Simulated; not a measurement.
Reactions of CH8FNSi2 (`F[SiH2]NC[SiH3]`).

Calculated with an electronic-structure code (gas phase, PBE0-D4/def2-TZVP geometries, no zero-point term in ΔE). CCSD(T)/CBS is the MP2 limit (def2-TZVPP, def2-QZVPP) plus CCSD(T) − MP2 in def2-TZVPP, frozen cores. This one scheme is used for every species. For Ga outer-core shells are correlated without core-valence functions, which leaves a few kJ/mol of doubt a bond. Scalar relativity is left out up to krypton. One conformer a species, not always the lowest.

Q: Order these by ΔE at CCSD(T)/CBS, lowest first. (An estimate is asked.)
A. `F[SiH2]NC[SiH3]` + `N=[C](O)[GaH2]` → `O/[C]([GaH2])=N/[SiH3]` + `CN[SiH2]F`
B. `F[SiH2]NC[SiH3]` + `C#CO` → `C#CO[SiH2]F` + `NC[SiH3]`
C. `F[SiH2]NC[SiH3]` + `C=C(S)S` → `C=C(S)S[SiH2]F` + `NC[SiH3]`

A: A (-0.86 eV), B (-0.38 eV), C (+0.04 eV).

Largest T1 diagnostic: 0.015, for `O/[C]([GaH2])=N/[SiH3]`.

Wall times of runs on species here: PBE0-D4/def2-TZVP vibrational analysis (6 runs), 10 s to 4.3 min each. They ran on 2 to 4 threads of various AMD EPYC, Arm Neoverse and Intel Xeon processors. Shared hosts; development build.
